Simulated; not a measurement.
Reactions of `C=CC1(C=C)CC1`.

Computed with an electronic-structure code on PBE0-D4/def2-TZVP structures; ΔE is electronic, products minus reactants. CBS: MP2 limit from def2 TZ/QZ plus the TZ coupled-cluster correction, frozen cores. This one scheme is used for every species. For Ge outer-core shells are correlated without core-valence functions, which leaves a few kJ/mol of doubt a bond. Scalar relativity is left out up to krypton. Each species was taken in one conformer, which may not be the lowest.

(1) Order these by ΔE at CCSD(T)/CBS, lowest first. (Estimate.)
A. `C=CC1(C=C)CC1` + `C=N` → `C=CN=C` + `C=CC1CC1`
B. `C=CC1(C=C)CC1` + `[NH2][GeH2][F]` → `C=C[NH][GeH2][F]` + `C=CC1CC1`
C. `C=CC1(C=C)CC1` + `O[Si](F)(F)F` → `C=CO[Si](F)(F)F` + `C=CC1CC1`

Largest T1 diagnostic: 0.012, for `C=CN=C`.

Results:

(1) A (+0.5 kcal/mol), B (+4.0 kcal/mol), C (+11.3 kcal/mol).

Wall times of runs on species here: PBE0-D4/def2-TZVP vibrational analysis (5 runs), 11 s to 3 min each. They ran on 2 to 4 threads of various AMD EPYC, Arm Neoverse and Intel Xeon processors (where recorded). Some shared hosts; development build.
